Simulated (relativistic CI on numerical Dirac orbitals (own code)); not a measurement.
## Forbidden transitions in Ac¹⁹⁺

These numbers are calculated, not measured: Dirac-Coulomb-Breit CI, orbitals from a KLI potential per configuration, a model potential for QED, unscaled Slater integrals (own radial code, finite nucleus).

Configurations in the expansion (outside the closed core [Kr] 4d10 4f14): 5s2 5p6 5d2, 5s2 5p6 5d 5f, 5s2 5p5 5d3, 5s2 5p6 5d 6s, 5s2 5p6 5d 5g, 5s 5p6 5d3, 5s2 5p5 5d2 5f, 5s2 5p6 5d 6p, 5s2 5p6 5f 6s, 5s2 5p6 6s 6p, 5s2 5p6 5d 6d, 5s 5p6 5d2 5f, 5s2 5p5 5d2 5g, 5s2 5p5 5d2 6s, 5s2 5p6 5d 7s, 5s2 5p6 5d 6f, 5s2 5p6 5f 5g, 5s2 5p6 5d 7p, 5s 5p6 5d2 5g, 5s2 5p5 5d2 6p, 5s2 5p6 5g 6p, 5s2 5p6 5f2, 5s2 5p5 5f3, 5s2 5p6 6s2, 5s2 5p5 5f 6s2, 5s2 5p6 5g2, 5s2 5p5 5f 5g2, 5s2 5p6 5f 6p, 5s2 5p5 5f2 6p, 5p6 5d4, 5p5 5d5, 5p5 5d4 5f, 5s2 5p6 6p2, 5s2 5p5 5f 6p2, 5s2 5p6 5g 6s, 5s2 5p5 5f 5g 6s. Double excitations out of closed p, d and f shells are left out; levels of such configurations are missing from the list, as are those of other unlisted configurations, and high levels can miss mixing partners. These lack a partner that the ground configuration has and come out too high: 5s 5p6 5d2 5f, 5s2 5p5 5d2 5g, 5s2 5p5 5d2 6s, 5s 5p6 5d2 5g, 5s2 5p5 5d2 6p.

| λ vac (Å) | Lower | Upper | Type | A (s⁻¹) | gf | Branching (%) |
| --- | --- | --- | --- | --- | --- | --- |
| 116.17 | 5s2 5p6 5d2 3F_3 [3] | 5s2 5p6 5d 6s 1D_2 [62] | E2 | 2.28e+06 | 2.31e-05 | 11.1 |
| 117.18 | 5s2 5p6 5d2 3F_3 [3] | 5s2 5p6 5d 6s 3D_3 [59] | E2 | 2.95e+06 | 4.25e-05 | 17.5 |
| 117.37 | 5s2 5p5 5d3 5G°_5 [19] | 5s2 5p5 5d2 6s 5G°_6 [202] | E2 | 2.88e+06 | 7.74e-05 | 20.0 |
| 117.56 | 5s2 5p6 5d2 3F_2 [1] | 5s2 5p6 5d 6s 3D_2 [37] | E2 | 5.88e+06 | 6.09e-05 | 32.5 |
| 118.10 | 5s2 5p6 5d2 3F_2 [1] | 5s2 5p6 5d 6s 3D_1 [35] | E2 | 6.04e+06 | 3.79e-05 | 38.7 |
| 118.42 | 5s2 5p5 5d3 5G°_6 [36] | 5s2 5p5 5d2 6s 3H°_6 [254] | E2 | 2.69e+06 | 7.35e-05 | 17.2 |
| 118.44 | 5s2 5p5 5d3 3H°_6 [22] | 5s2 5p5 5d2 6s 5G°_6 [202] | E2 | 4.11e+06 | 1.12e-04 | 28.4 |
| 119.16 | 5s2 5p6 5d2 1G_4 [5] | 5s2 5p6 5d 6s 1D_2 [62] | E2 | 3.60e+06 | 3.83e-05 | 17.5 |
| 119.59 | 5s2 5p6 5d2 3P_2 [4] | 5s2 5p6 5d 6s 3D_3 [59] | E2 | 2.27e+06 | 3.41e-05 | 13.5 |
| 120.22 | 5s2 5p6 5d2 1G_4 [5] | 5s2 5p6 5d 6s 3D_3 [59] | E2 | 4.04e+06 | 6.13e-05 | 23.9 |
| 120.35 | 5s2 5p6 5d2 3P_1 [6] | 5s2 5p6 5d 6s 3D_3 [59] | E2 | 1.67e+06 | 2.54e-05 | 9.9 |
| 120.50 | 5s2 5p5 5d3 3I°_7 [45] | 5s2 5p5 5d2 6s 3H°_6 [254] | E2 | 3.96e+06 | 1.12e-04 | 25.4 |
| 122.67 | 5s2 5p6 5d2 3P_0 [2] | 5s2 5p6 5d 6s 3D_2 [37] | E2 | 1.51e+06 | 1.70e-05 | 8.3 |
| 126.54 | 5s2 5p6 5d2 3F_3 [3] | 5s2 5p6 5d 6s 3D_2 [37] | E2 | 3.65e+06 | 4.38e-05 | 20.1 |
| 127.17 | 5s2 5p6 5d2 3F_3 [3] | 5s2 5p6 5d 6s 3D_1 [35] | E2 | 3.54e+06 | 2.57e-05 | 22.7 |
| 127.30 | 5s2 5p6 5d2 3F_4 [7] | 5s2 5p6 5d 6s 1D_2 [62] | E2 | 6.58e+06 | 8.00e-05 | 32.0 |
| 128.52 | 5s2 5p6 5d2 3F_4 [7] | 5s2 5p6 5d 6s 3D_3 [59] | E2 | 4.58e+06 | 7.95e-05 | 27.1 |
| 129.18 | 5s2 5p6 5d2 3P_2 [8] | 5s2 5p6 5d 6s 1D_2 [62] | E2 | 5.17e+06 | 6.47e-05 | 25.1 |
| 130.01 | 5s2 5p6 5d2 3P_2 [4] | 5s2 5p6 5d 6s 3D_1 [35] | E2 | 3.11e+06 | 2.36e-05 | 19.9 |
| 130.10 | 5s2 5p6 5d2 1G_4 [5] | 5s2 5p6 5d 6s 3D_2 [37] | E2 | 5.21e+06 | 6.61e-05 | 28.8 |

Terms are leading LS components. Brackets give the number of a level in order of energy, since labels repeat. The list gives strong lines, with weight on those to low levels, among the lowest 400 of 6605 levels, so that lines to higher ones, which can be the strongest, are missing. Levels whose partners in the same complex of configurations lie outside the list can be far off, and so can their lines. Rates are taken at the computed energies, electric ones in the length gauge.

At this charge energies of transitions that change n are usually good to better than 1 %, and those within a shell (Δn = 0) to a few per cent. Terms inside the open d or f shell come out 10 to 20 % too wide with unscaled integrals.

LS names give the leading component of a level, which can be under half, so a name can repeat, a term be missing and a line seem to break the LS rules.

The run behind this needed 7.7 s on one thread of AMD EPYC 9R45 (Zen 5). The host was shared with other jobs, which can slow a run.
